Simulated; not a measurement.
The neon ion Ne2+, 8 electrons, occupied as 1s1 2s2 2p4 3d1 (not the ground configuration).

All-electron calculation, non-relativistic Kohn-Sham, LDA (Slater exchange, Perdew-Wang correlation), spin-polarised, spherical densities, point nucleus; open shells are filled with parallel spins first. Program: a radial shooting solver on a logarithmic mesh with Libxc functionals.

Energy parts (hartree):
| part | energy |
|---|---|
| total | -92.70328 |
| kinetic | 92.37891 |
| electron-nucleus | -215.96315 |
| Hartree | 39.44701 |
| exchange-correlation | -8.56606 |

Orbitals (lengths in bohr, moments of r in powers of bohr; r(max) is where P^2 peaks; r(90%) holds 90 % of the orbital's charge):
| orbital | occ. | eigenvalue (hartree) | r(90%) | r(max) | <1/r> |
|---|---|---|---|---|---|
| 1s up | 1 | -36.56510 | 0.273 | 0.1009 | 9.848 |
| 1s down | 0 | -34.57588 | 0.279 | 0.1023 | 9.682 |
| 2s up | 1 | -3.76669 | 1.19 | 0.6112 | 1.940 |
| 2s down | 1 | -3.48229 | 1.23 | 0.6299 | 1.877 |
| 2p up | 3 | -3.01421 | 1.15 | 0.5028 | 1.908 |
| 2p down | 1 | -2.71619 | 1.21 | 0.5255 | 1.821 |
| 3d up | 1 | -0.43059 | 4.84 | 2.666 | 0.3851 |
| 3d down | 0 | -0.37537 | 5.21 | 2.781 | 0.3639 |

The highest occupied level is 3d up at -11.717 eV. The configuration is held as typed, so some empty levels lie below it. The spin density at the nucleus is 311.1 e/bohr^3 (1s 309.6, 2s 1.5), a Fermi contact field of 1.63e+04 T. The electron density at the nucleus is 355.3 e/bohr^3. The density falls to 0.001 e/bohr^3 at r = 4.01 bohr.

The calculation behind this took 0.1 s of wall time on one thread of Arm Neoverse N1. The host was shared, so the time is rough.
